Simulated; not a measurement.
One start relaxed at several levels (unnamed code in def2-TZVP; PBE unrestricted, r2SCAN unrestricted, B3LYP (VWN5) unrestricted, PBE0 unrestricted): [B3H5N3]+, multiplicity 1.

```xyz
11

B     -0.4438     1.3315    -0.1293
N     -1.5061     0.5200     0.0839
B     -1.0215    -0.8209     0.2255
N      0.3682    -1.0267     0.0640
B      1.3290    -0.0821    -0.1105
N      0.8790     1.3226    -0.2439
H     -2.4881     0.7066     0.2172
H     -1.8313    -1.7151     0.3771
H      0.6839    -2.0506     0.1794
H      2.4844    -0.2754    -0.2298
H      1.5463     2.0902    -0.4337
```
Charge +1, spin multiplicity 1.

Bonds are judged by distance (1.2 times the sum of covalent radii, 1.32 for bridging hydrogen, 1.5 where pieces are held stiffly; atoms across a flat four-ring of two O, N, S or halogen bridges, and doubly bridged s-block atoms, are not joined).

```
level         first stationary point  lowering from it (kcal/mol)  final structure  point group   B–N bonds (Å)  B–H bonds (Å)   N–H bonds (Å)  lowest mode (cm⁻¹)  rough cost (core-s, shared machine)
------------  ----------------------  ---------------------------  ---------------  -----------  --------------  -------------  --------------  ------------------  -----------------------------------
PBE                          minimum                          0.0       same bonds          C2v  1.343 to 1.495          1.190  1.017 to 1.021                 278                                  200
r2SCAN                       minimum                          0.0       same bonds          C2v  1.336 to 1.490          1.183  1.009 to 1.013                 282                                  400
B3LYP (VWN5)                 minimum                          0.0       same bonds          C2v  1.336 to 1.493          1.180  1.010 to 1.013                 287                                  400
PBE0                         minimum                          0.0       same bonds          C2v             ___            ___             ___                 ___                                  400
```

Question: Estimate the withheld PBE0 entries.

Answer: 
- PBE0, B–N bonds (Å): 1.334 to 1.485
- PBE0, B–H bonds (Å): 1.184
- PBE0, N–H bonds (Å): 1.009 to 1.012
- PBE0, lowest mode (cm⁻¹): 283

No other multiplicity that converged ends lower. At the end point <S²> = 0.00.
